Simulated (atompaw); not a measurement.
Sm: PAW (atompaw) pseudisation with PBEsol, scalar-relativistic reference atom.

```
Element                 : Sm
Generator               : atompaw 4.2.0.5
Type                    : PAW
Functional              : PBEsol
Relativity              : scalar-relativistic
Frozen core             : [Kr] 4d10
Valence charge          : 16
Reference configuration : 4f5 5s2 5p6 5d0 6s0 6p0 (charge +3)
Partial waves           : 5s (bound): rc 2.05 bohr; 6s (bound, empty): rc 3.00 bohr; 5p (bound): rc 2.00 bohr; 6p (bound, empty): rc 2.45 bohr; 5d (bound, empty): rc 3.00 bohr; 5d channel at 2.2 Ry: rc 3.00 bohr; 4f (bound): rc 0.95 bohr; 4f channel at -2.1 Ry: rc 0.95 bohr
Local potential         : bessel scheme, radius 2.90 bohr
Core correction         : smooth core density matched at 1.50 bohr
Augmentation charge     : sinc compensation charge, radius 2.85 bohr; PAW radius 3.00 bohr; waves and projectors: custom polynom2 7 10 vanderbiltortho
```

Results:

- Lowest eigenvalue of the overlap operator: 0.37 (s channel)
- Overlap eigenvalues printed by atompaw (projector basis): 0.219, 0.399, 0.507, 1.26, 16.7, 87.6, 2.14e+03, 4.17e+05
- Share of each valence orbital outside the PAW sphere: 5s 0 %, 6s 57 %, 5p 2 %, 6p 76 %, 5d 16 %, 4f 0 %

A Bessel basis up to 400 Ry misses an occupied level by 1.65 Ry, so cutoffs and ghosts were not judged.

Generation and tests took about 18 s on one core of a shared server CPU.
